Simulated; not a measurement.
Reactions of Cl2H4OSi2, SMILES `O[SiH2][SiH](Cl)Cl`.

Computed with an electronic-structure code on PBE0-D4/def2-TZVP structures; ΔE is electronic, products minus reactants. CBS: MP2 limit from def2 TZ/QZ plus the TZ coupled-cluster correction, frozen cores. This one scheme is used for every species. DFT in def2-TZVPP. def2 core potentials past Kr. For I, In outer-core shells are correlated without core-valence functions, which leaves a few kJ/mol of doubt a bond. One conformer a species, not always the lowest.

| reaction | CCSD/CBS(def2) (eV) | ωB97M-V (eV) | r2SCAN-D4 (eV) | CCSD(T)/CBS(def2) (eV) |
| --- | --- | --- | --- | --- |
| `O[SiH2][SiH](Cl)Cl` + H₂S → `S[SiH](Cl)Cl` + `O[SiH3]` | -0.67 | -0.70 | -0.65 | -0.67 |
| `O[SiH2][SiH](Cl)Cl` + `O[SiH2]O` → `O[SiH2]O[SiH](Cl)Cl` + `O[SiH3]` | -1.42 | -1.41 | -1.33 | -1.39 |
| `O[SiH2][SiH](Cl)Cl` + `CC(=N)O` → `CC(=N)O[SiH2]O` + `Cl[SiH2]Cl` | -1.27 | -1.29 | -1.19 | -1.26 |
| `O[SiH2][SiH](Cl)Cl` + CH₃OH → `CO[SiH](Cl)Cl` + `O[SiH3]` | -1.29 | -1.31 | -1.23 | -1.27 |
| `O[SiH2][SiH](Cl)Cl` + `N[SiH3]` → `[SiH3]N[SiH](Cl)Cl` + `O[SiH3]` | -0.90 | -0.90 | -0.80 | -0.88 |
| `O[SiH2][SiH](Cl)Cl` + `OBF` → `O[SiH2]B(O)F` + `Cl[SiH2]Cl` | 0.25 | 0.24 | 0.28 | 0.26 |
| `O[SiH2][SiH](Cl)Cl` + `[CH3][InH][SH]` → `[CH3][In]([SH])[SiH2]O` + `Cl[SiH2]Cl` | -0.31 | -0.28 | -0.27 | -0.31 |
| `O[SiH2][SiH](Cl)Cl` + HI → `Cl[SiH](Cl)I` + `O[SiH3]` | -0.91 | -0.89 | -0.83 | -0.91 |
| `O[SiH2][SiH](Cl)Cl` + `N[SiH](O)F` → `O[SiH2]N[SiH](O)F` + `Cl[SiH2]Cl` | -0.87 | -0.87 | -0.77 | -0.84 |
| `O[SiH2][SiH](Cl)Cl` + `OC(O)F` → `O[SiH2]OC(O)F` + `Cl[SiH2]Cl` | -1.28 | -1.30 | -1.21 | -1.26 |

Largest T1 diagnostic: 0.013, for `O[SiH2]B(O)F`.

Wall-clock times of runs on species here (2 to 13 atoms): PBE0-D4/def2-TZVPP single point (23 runs), 0.25 to 14 s each on 2 to 4 threads, plus one NVIDIA H100 GPU for 4 of the runs; PBE0-D4/def2-TZVP vibrational analysis (18 runs), 2.9 s to 2.9 min each on 2 to 4 threads. They ran on various AMD EPYC and Arm Neoverse processors (where recorded). Some hosts and some GPUs were shared, and the program was a development build.
